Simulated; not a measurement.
Reactions of `C=C(O)B([SiH3])Cl`.

Calculated with an electronic-structure code (gas phase, PBE0-D4/def2-TZVP geometries, no zero-point term in ΔE). CCSD(T)/CBS is the MP2 limit (def2-TZVPP, def2-QZVPP) plus CCSD(T) − MP2 in def2-TZVPP, frozen cores. This one scheme is used for every species. For Ga, Mg outer-core shells are correlated without core-valence functions, which leaves a few kJ/mol of doubt a bond. Scalar relativity is left out up to krypton. One conformer a species, not always the lowest.

| reaction | HF/CBS(def2) (kJ/mol) | CCSD(T)/CBS(def2) (kJ/mol) |
| --- | --- | --- |
| `C=C(O)B([SiH3])Cl` + H₂ → `C=C(O)B[SiH3]` + HCl | 51 | 71 |
| `C=C(O)B([SiH3])Cl` + `OC(F)[SiH3]` → `OC(F)B([SiH3])Cl` + `C=C(O)[SiH3]` | 14 | 17 |
| `C=C(O)B([SiH3])Cl` + `[OH][Mg][O][SiH3]` → `[SiH3][O][Mg][O][SiH3]` + `C=C(O)BCl` | -177 | -144 |
| `C=C(O)B([SiH3])Cl` + `N=C=O` → `O=C=N[SiH3]` + `C=C(O)BCl` | -142 | -105 |
| `C=C(O)B([SiH3])Cl` + `N[SiH](Cl)Cl` → `[SiH3]N[SiH](Cl)Cl` + `C=C(O)BCl` | -94 | -74 |
| `C=C(O)B([SiH3])Cl` → `BC(C=O)[SiH2]Cl` | -75 | -51 |
| `C=C(O)B([SiH3])Cl` + `COB(O)F` → `COB(F)O[SiH3]` + `C=C(O)BCl` | -142 | -109 |
| `C=C(O)B([SiH3])Cl` + `C[O][Ga]([OH])[SH]` → `C[O][Ga]([SH])[O][SiH3]` + `C=C(O)BCl` | -155 | -118 |
| `C=C(O)B([SiH3])Cl` + `O=CCO` → `OB([SiH3])Cl` + `C=C(O)CC=O` | -188 | -178 |
| `C=C(O)B([SiH3])Cl` + `BOCO` → `C=C(O)BCl` + `OCOB[SiH3]` | 3 | 4 |

Largest T1 diagnostic: 0.018, for `N=C=O`.

Wall times of runs on species here (2 to 12 atoms): CCSD(T)/def2-QZVPP single point (3 runs), 0.15 to 28 s each on 2 threads; PBE0-D4/def2-TZVP vibrational analysis (17 runs), 0.15 s to 3.4 min each on 2 to 4 threads. They ran on various AMD EPYC, Arm Neoverse and Intel Xeon processors (where recorded). Some hosts were shared, so the times are rough. The program was a development build.
